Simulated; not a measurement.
Exchange energies: the exact (Fock) value of the Kohn-Sham orbitals and density-functional approximations, in hartree. Species: Ac+ [Rn] 7s2; O4+ [He] 2s2; Te4+ [Kr] 4d10 5s2; Ta50+ [Ar] 3d5. Calculated with a radial shooting solver on a logarithmic mesh with Libxc functionals: non-relativistic Kohn-Sham, r2SCAN, spin-polarised, spherical densities, point nucleus; meta-GGA in the generalised Kohn-Sham scheme. Every spin shell is full or empty, so the densities are truly spherical. Functionals are evaluated on that one density, not self-consistently.

functional       Ac+       O4+      Te4+     Ta50+
exact       -408.210  -5.95112  -167.637  -189.142
LDA          -393.19   -5.1934   -159.56   -178.13
B88          -408.27   -5.9405   -167.66   -189.00
PBE          -406.65   -5.8927   -166.91   -187.99
PBEsol       -400.98   -5.6383   -163.86   -184.03
revPBE       -406.97   -5.9643   -167.14   -188.49
RPBE         -407.09   -5.9840   -167.23   -188.62
OPTX         -416.19   -5.9493   -169.76   -190.97
WC           -405.60   -5.7715   -166.18   -186.90
SOGGA        -400.95   -5.6298   -163.84   -183.97
G96          -409.94   -5.9423   -168.20   -189.63
APBE         -408.95   -5.9854   -168.13   -189.55
SCAN         -408.20   -5.9298   -167.90   -189.36
MS2          -405.31   -5.9835   -166.63   -188.02
TASK         -400.85   -5.7770   -163.91   -185.01
MVS          -408.31   -5.9148   -167.76   -188.92

Cost: 4 timed runs behind this needed 0.13 to 0.43 s of wall time each, on one thread (processor not recorded).
